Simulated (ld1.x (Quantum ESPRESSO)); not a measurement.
## Ce: RRKJ pseudisation with PBE, scalar-relativistic reference atom.

```json
{
 "Element": "cerium",
 "Generator": "ld1.x (Quantum ESPRESSO) 7.5",
 "Type": "norm-conserving RRKJ (Kleinman–Bylander form)",
 "Functional": "PBE",
 "Relativity": "scalar-relativistic",
 "Frozen core": "[Xe]",
 "Valence charge": "4",
 "Reference configuration": "4f1 5d1 6s2 6p0",
 "Partial waves": "6s (bound): rc 2.90 bohr; 6p (bound, empty): rc 4.20 bohr; 4f (bound): rc 1.30 bohr; 5d (bound): rc 3.85 bohr",
 "Local potential": "the d channel",
 "Core correction": "none",
 "rho0": "0.02"
}
```

All-electron outer shells of the reference configuration (PBE, scalar-relativistic, ld1.x):

```json
{"shell": "5s", "level (eV)": "-40.59", "outermost node (bohr)": "0.75", "outermost maximum (bohr)": "1.37"}
{"shell": "5p", "level (eV)": "-23.22", "outermost node (bohr)": "0.81", "outermost maximum (bohr)": "1.55"}
{"shell": "4f", "level (eV)": "-5.38", "outermost node (bohr)": "–", "outermost maximum (bohr)": "0.71"}
{"shell": "6s", "level (eV)": "-3.74", "outermost node (bohr)": "1.82", "outermost maximum (bohr)": "3.72"}
{"shell": "5d", "level (eV)": "-3.06", "outermost node (bohr)": "0.92", "outermost maximum (bohr)": "2.15"}
{"shell": "6p", "level (eV)": "-1.35", "outermost node (bohr)": "2.16", "outermost maximum (bohr)": "4.90"}
```

(1) Is a potential produced?

Results:

(1) No. ld1.x (Quantum ESPRESSO) 7.5 stopped with "compute_chi: n is too large": the Bessel-function wave could not be built (negative determinant in compute_phi), and the routine for χ then failed on it.

The run behind this lasted 0.18 s of wall time on one thread (processor not recorded).
